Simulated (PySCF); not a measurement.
Consider 2,2,2-trifluoroethyl methyl ether, `COCC(F)(F)F` (C3H5F3O). Atom numbers as in the mapped SMILES `[CH3:1][O:2][CH2:3][C:4]([F:5])([F:6])[F:7]`.

These are calculated values, M06-2X/def2-TZVP in PySCF (grid level 3) at geometries from PBE0-D3(BJ)/def2-SVP. Zero-point and thermal terms (298.15 K, 1 bar) come from unscaled GFN2-xTB harmonic frequencies, with soft modes damped to free rotors in the entropy. These were taken at the GFN2-xTB minima.

Problem. Rank these bonds by dissociation enthalpy, weakest first.
A. O2–C3
B. C1–O2
C. C3–C4
D. C4–F5

Solution. A (357 kJ/mol), B (374 kJ/mol), C (395 kJ/mol), D (532 kJ/mol).

Not ranked, since the method can't order them against a listed neighbour: C3–H (399 kJ/mol), C1–H (403 kJ/mol).

Problem. For C1–H, what are ΔE (electronic) and ΔG(298 K) of the homolysis?

Solution. ΔE = 433 and ΔG = 366 kJ/mol, beside ΔH = 403 kJ/mol. The radicals are `[CH2]OCC(F)(F)F` and H•.

Note: the order of C3–C4 and C3–H, of C3–H and C1–H is undecided: the gaps lie inside the method's error (some 10 kJ/mol, one structure a species).

The PySCF run behind this (12 atoms in its input) took 10 min on one thread of Arm Neoverse V1, with a peak memory of 0.48 GiB. The host was shared with other jobs.
